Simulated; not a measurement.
Compare A (`OC[SiH](O)F`) with its isomer B (`O[SiH2]OCF`).

Isolated molecules relaxed with PBE0-D4/def2-TZVP; ΔE leaves out vibrations. CBS: MP2 limit from def2 TZ/QZ plus the TZ coupled-cluster correction, frozen cores. Functionals use def2-TZVPP. B3LYP here is the variant with VWN-RPA as its local correlation; programs differ in this. One conformer a species, not always the lowest.

Problem. Which is lower in electronic energy at CCSD(T)/CBS, and by how much? (An estimate is asked.)

Solution. The program gave: A, by 20.8 kcal/mol.

Problem. Give E(B) − E(A) in kcal/mol with CCSD/def2-TZVPP, B3LYP-D4, B3LYP, HF/def2-TZVPP, MP2/def2-TZVPP, CCSD(T)/def2-TZVPP, B2PLYP. (Best estimate.)

Solution. The program gave: CCSD/def2-TZVPP 19.2, B3LYP-D4 18.8, B3LYP 18.3, HF/def2-TZVPP 15.1, MP2/def2-TZVPP 20.6, CCSD(T)/def2-TZVPP 19.4, B2PLYP 19.0. None reverses the order clearly.

Largest T1 diagnostic: 0.012.

In def2-TZVPP, CCSD(T) changes the Hartree–Fock value by +4.3 kcal/mol (the triples alone add +0.2 kcal/mol) and MP2 changes it by +5.5 kcal/mol.

Wall times of runs on species here (10 atoms): PBE0-D4/def2-TZVPP single point (2 runs), 2.7 to 3.9 s each; CCSD(T)/def2-TZVPP single point (2 runs), 2.6 to 3.5 min each. They ran on 4 threads of Arm Neoverse N1 or Arm Neoverse V1. The hosts were shared, so the times are rough. The program was a development build.
